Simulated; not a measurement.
Reaction (formal exchange of groups at the Si–Cl bond): `C[SiH](F)[SiH2]Cl` + `CC(F)CF` → `C[SiH](F)[SiH2]F` + `CC(Cl)CF`

Computed with an electronic-structure code on PBE0-D4/def2-TZVP structures; ΔE is electronic, products minus reactants. CCSD(T)/CBS adds triple-zeta CCSD(T) − MP2 to the extrapolated MP2 energy (def2 sets, frozen cores). Functionals use def2-TZVPP. HSE06 is defined as in plane-wave codes. One conformer a species, not always the lowest.

```
             level  ΔE (kcal/mol)
          HSE06-D4           -8.2
             BHLYP           -9.8
     HF/def2-TZVPP           -9.3
SCS-MP2/def2-TZVPP          -12.3
```

**Question.** What does CCSD(T)/CBS give? (Best estimate.)

**Answer.** The calculation gave: -11.5 kcal/mol. The listed levels differ from it by 3.3, 1.7, 2.2, -0.8 kcal/mol.

Largest T1 diagnostic among the species: 0.012.

In def2-TZVPP, CCSD(T) changes the Hartree–Fock value by −1.8 kcal/mol (the triples alone add −0.2 kcal/mol) and MP2 changes it by −3.3 kcal/mol. Leaving LDA and LC-ωPBE aside and taking each functional with its dispersion term where it has one, the values, not all of them listed here, spread over 2.5 kcal/mol, from B2PLYP to HSE06-D4.

CCSD(T)/CBS has its own doubt, a few kJ/mol and more with outer-core shells, so smaller differences from it don't rank the levels.

Wall times of runs on species here (11 atoms): HSE06-D4/def2-TZVPP single point, 1.9 s; PBE0-D4/def2-TZVP vibrational analysis (4 runs), 93 s to 3.9 min each. They ran on 4 threads of various Arm Neoverse and Intel Xeon processors (where recorded). Some hosts were shared, so the times are rough. The program was a development build.
